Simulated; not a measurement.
H2O, charge +1, doublet, at a GFN2-xTB geometry (a state made from the parent by changing its charge; the spin is typed, not shown lowest); HF/def2-SV(P) run with an electronic-structure code.

Starting point, a job that works:

The input:
Input:
```yaml
crystal:
  periodic: [false, false, false]
  atoms:
    - {symbol: O, position_ang: [0.00304205, 0.09881265, 0.01236920]}
    - {symbol: H, position_ang: [-0.88496403, -0.36772186, -0.05473967]}
    - {symbol: H, position_ang: [0.86062761, -0.42277933, -0.04421396]}
basis:
  gaussian:
    orbitals: def2-SV_P_.json
hamiltonian:
  xc: hf
total_charge: 1
magnetization: {spin_polarized: true, initial_magnetization: 1}
```
The basis file holds def2-SV(P) in the JSON format of the Basis Set Exchange.

It converges to -75.53863 Eh.

Edit:
```diff
-    - {symbol: H, position_ang: [-0.88496403, -0.36772186, -0.05473967]}
+    - {symbol: H, position_ang: [-0.26335977, -0.04114770, -0.00776346]}
```

### Question
Predict the outcome of the edited job.

### Answer
Two atoms were placed far too close. The run ends without an error, but with the wrong result: -71.71924 Eh against -75.53863 Eh for the correct input (3.82 Eh).

Edit:
```diff
 crystal:
-  periodic: [false, false, false]
+  periodic: [true, true, true]
   atoms:
```

### Question
Predict the outcome of the edited job.

### Answer
periodic was left true beside a Gaussian basis. The program stops before any SCF cycle: `Error: YAML parse error: error: line 2 column 3: crystal: missing field 'lattice' (a structure is typed as 'lattice' and 'atoms', a molecule's as 'atoms' in Å alone, or read from a run's directory, 'checkpoint')`.

Edit:
```diff
 magnetization: {spin_polarized: true, initial_magnetization: 1}
+scf: {max_iter: 200}
```

### Question
Predict the outcome of the edited job.

### Answer
A plane-wave key was typed in a Gaussian-basis run. The program stops before any SCF cycle: `Error: invalid value for 'basis.gaussian': such a run doesn't read scf.max_iter; remove what it names`.

Edit:
```diff
 magnetization: {spin_polarized: true, initial_magnetization: 1}
+accuracy: tight
```

### Question
What does the program do after this edit?

### Answer
accuracy has a value that isn't offered. The program stops before any SCF cycle: `Error: YAML parse error: error: line 14 column 1: unknown variant 'tight', expected one of low, medium, high`.
